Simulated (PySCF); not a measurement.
Molecule: `C=CCCS[SiH3]`, C$_{4}$H$_{10}$SSi.

Molfile (atoms numbered from 1):
```
C4H10SSi
     RDKit          3D

 16 15  0  0  0  0  0  0  0  0999 V2000
    2.8610   -0.2105   -0.1232 C   0  0  0  0  0  0  0  0  0  0  0  0
    2.1149    0.8930   -0.2010 C   0  0  0  0  0  0  0  0  0  0  0  0
    0.7103    1.0643    0.2918 C   0  0  0  0  0  0  0  0  0  0  0  0
    0.0987   -0.1636    0.9390 C   0  0  0  0  0  0  0  0  0  0  0  0
   -1.5646    0.1153    1.6507 S   0  0  0  0  0  0  0  0  0  0  0  0
   -2.7346    0.3612   -0.1249 Si  0  0  0  0  0  4  0  0  0  0  0  0
    3.8812   -0.2303   -0.5142 H   0  0  0  0  0  0  0  0  0  0  0  0
    2.4945   -1.1361    0.3291 H   0  0  0  0  0  0  0  0  0  0  0  0
    2.5488    1.7852   -0.6691 H   0  0  0  0  0  0  0  0  0  0  0  0
    0.6763    1.9055    1.0068 H   0  0  0  0  0  0  0  0  0  0  0  0
    0.0811    1.3946   -0.5553 H   0  0  0  0  0  0  0  0  0  0  0  0
    0.0504   -1.0079    0.2335 H   0  0  0  0  0  0  0  0  0  0  0  0
    0.7070   -0.4933    1.7948 H   0  0  0  0  0  0  0  0  0  0  0  0
   -4.1570    0.2779    0.3137 H   0  0  0  0  0  0  0  0  0  0  0  0
   -2.5161    1.6722   -0.8104 H   0  0  0  0  0  0  0  0  0  0  0  0
   -2.4165   -0.7301   -1.0973 H   0  0  0  0  0  0  0  0  0  0  0  0
  1  2  2  0
  2  3  1  0
  3  4  1  0
  4  5  1  0
  5  6  1  0
  1  7  1  0
  1  8  1  0
  2  9  1  0
  3 10  1  0
  3 11  1  0
  4 12  1  0
  4 13  1  0
  6 14  1  0
  6 15  1  0
  6 16  1  0
M  END
```

Geometry PBE0-D3(BJ)/def2-SVP throughout; GIAO in PySCF 2.14, gas phase, one conformer, non-relativistic; equivalent atoms averaged; basis pcSseg-1.

For orientation, BLYP gives these absolute shieldings σ: C1 58.8, S5 621.5, Si6 375.1, H9 25.22, H7 26.25, H8 26.37, H14/H15/H16 26.76, H12/H13 28.79, H10/H11 29.05 ppm.

A run gave: C1 57.9, S5 642.9, Si6 371.0, H9 24.45, H7 25.46, H8 25.64, H14/H15/H16 25.90, H12/H13 28.23, H10/H11 28.45 ppm (absolute shieldings σ).

Which functional was used in that run?
A. LDA
B. WP04
C. KT3
D. BHandHLYP
E. B97-2

Results:

A. H14/H15/H16 tells them apart best: LDA gives 25.90, BHandHLYP gives 27.08, B97-2 gives 26.88, KT3 gives 26.84, WP04 gives 27.64 ppm.

Wall-clock times with 16 atoms in the input: LDA/pcSseg-1 NMR shielding, 17 s; B97-2/pcSseg-1 NMR shielding, 20 s; BHandHLYP/pcSseg-1 NMR shielding, 20 s; WP04/pcSseg-1 NMR shielding, 21 s; BLYP/pcSseg-1 NMR shielding, 21 s; KT3/pcSseg-1 NMR shielding, 28 s. They ran on one thread (processor not recorded). This isn't a like-for-like benchmark.
